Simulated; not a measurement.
Reactions of CF₃GeN, SMILES `N#[C][Ge]([F])([F])[F]`.

Gas-phase electronic energies from the program, PBE0-D4/def2-TZVP geometries. CCSD(T)/CBS is the MP2 limit (def2-TZVPP, def2-QZVPP) plus CCSD(T) − MP2 in def2-TZVPP, frozen cores. This one scheme is used for every species. Functionals use def2-TZVPP. def2 core potentials past Kr. For Br, Ge, I outer-core shells are correlated without core-valence functions, which leaves a few kJ/mol of doubt a bond. Scalar relativity is left out up to krypton. Each species was taken in one conformer, which may not be the lowest.

```
                                                                                               reaction  CCSD(T)/CBS(def2) (eV)
                                        `N#[C][Ge]([F])([F])[F]` + H–F → `[F][Ge]([F])([F])[F]` + `C#N`                   -0.56
                            `N#[C][Ge]([F])([F])[F]` + `C[SiH2]C` → `C[SiH](C)C#N` + `[F][GeH]([F])[F]`                   -0.70
      `N#[C][Ge]([F])([F])[F]` + `N#C[Si](F)(C#N)C#N` → `N#[C][Ge]([F])([F])[C]#N` + `N#C[Si](F)(F)C#N`                   -0.72
                `N#[C][Ge]([F])([F])[F]` + `C#C[SiH](F)OC` → `C#[C][Ge]([F])([F])[F]` + `CO[SiH](F)C#N`                       ?
                                      `N#[C][Ge]([F])([F])[F]` + `CI` → `[F][Ge]([F])([F])[I]` + `CC#N`                       ?
`N#[C][Ge]([F])([F])[F]` + `[CH3][GeH]([NH2])[Cl]` → `N#[C][Ge]([F])([F])[Cl]` + `[CH3][GeH]([NH2])[F]`                   -0.01
                           `N#[C][Ge]([F])([F])[F]` + `N#C[SiH3]` → `N#C[SiH2]C#N` + `[F][GeH]([F])[F]`                   -0.39
                                       `N#[C][Ge]([F])([F])[F]` + HBr → `[F][Ge]([F])([F])[Br]` + `C#N`                   -0.79
                `N#[C][Ge]([F])([F])[F]` + `[F][GeH2][Cl]` → `[F][GeH]([F])[F]` + `N#[C][GeH]([F])[Cl]`                       ?
                                       `N#[C][Ge]([F])([F])[F]` + H₂S → `[F][Ge]([F])([F])[SH]` + `C#N`                   -0.58
```

(1) Fill in the missing values. (Best estimate.)

Largest T1 diagnostic: 0.014, for `N#C[Si](F)(C#N)C#N`.

Answers

(1) The calculation gave: `N#[C][Ge]([F])([F])[F]` + `C#C[SiH](F)OC` → `C#[C][Ge]([F])([F])[F]` + `CO[SiH](F)C#N`: -0.24 eV; `N#[C][Ge]([F])([F])[F]` + `CI` → `[F][Ge]([F])([F])[I]` + `CC#N`: -1.20 eV; `N#[C][Ge]([F])([F])[F]` + `[F][GeH2][Cl]` → `[F][GeH]([F])[F]` + `N#[C][GeH]([F])[Cl]`: -0.21 eV.

Wall times of runs on species here (2 to 12 atoms): PBE0-D4/def2-TZVPP single point (27 runs), 0.15 to 16 s each; PBE0-D4/def2-TZVP relaxation (27 runs), 0.6 s to 1.7 min each; MP2/def2-QZVPP single point (19 runs), 9 to 52 s each; PBE0-D4/def2-TZVP vibrational analysis (27 runs), 1.2 s to 3.9 min each. They ran on 2 to 4 threads of various AMD EPYC, Arm Neoverse and Intel Xeon processors (where recorded). Some hosts were shared with other jobs. The program was a development build.
